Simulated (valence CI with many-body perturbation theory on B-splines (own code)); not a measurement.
Sg LVI: key properties

Calculated by configuration interaction combined with many-body perturbation theory (CI+MBPT): five valence electrons over a frozen Dirac-Fock core [Kr] 4d10, radial functions for each j: 7 s, 7 p, 7 d, 7 f, 4 g, 2 h, with the one-electron correlation potential Σ1, the two-electron term Σ2, the three-electron term Σ3, Breit, model QED; selected CI, second order for the rest, scaled by the run's own slope (own B-spline code, finite nucleus).

No measured spectrum was set against this ion. As an estimate, large intervals hold to a few tenths of a per cent, small ones and those within an open d or f shell to about a per cent. Among the levels kept, up to 920 cm⁻¹ of a level comes from second order outside the variational space, and about a tenth of that is noise between levels of different J, which matters for small intervals. Only levels of the ground parity were solved; by the run's estimate the other parity begins above the list, which can be wrong where configurations are misplaced. The start configuration was taken from a lighter ion of the sequence.

Levels are named by their leading jj configuration (3d3/2^4 stands for four electrons in 3d with j = 3/2), which in mixed levels can hold well under half, so a name can repeat and another be missing.

Rates and lifetimes use the calculated energies. Strong lines usually hold to 10 to 20 %, long lifetimes can be off by a factor of two.

(1) What is the ground level?

(2) How well does LS coupling describe the low levels?

(3) Name the longest-lived excited levels whose lifetime is computed, and their main decay.

(4) What is the ionisation energy?

Answers

(1) (4f5/2^5) J=5/2, composition 34 % 4f⁵ ⁴G° + 22 % 4f⁵ ²F° + 15 % 4f⁵ ⁶H°, g = 0.770.

(2) Among the lowest 20 levels the leading LS term, summed over configurations, holds 29 % on average. For single configurations the figures are 29 % in LS and 94 % in jj coupling. Terms mix most in the J = 9/2 level at 333850 cm⁻¹, where the leading one holds 18 %.

(3) (4f5/2^3 4f7/2^2) J=21/2 at 534650 cm⁻¹ lives 40900 s, mostly by M1 to (4f5/2^3 4f7/2^2) J=19/2; (4f5/2^4 4f7/2) J=11/2 at 285520 cm⁻¹ lives 31.2 ms, mostly by M1 to (4f5/2^4 4f7/2) J=9/2. The lifetime of (4f5/2^4 4f7/2) J=15/2 is too uncertain to give, and may be longer.

(4) 3262.9 eV.

Run time: the run behind this took 6 min (wall time) on one thread of Intel Xeon at 2.3 GHz. The host was shared with other jobs, which can slow a run.
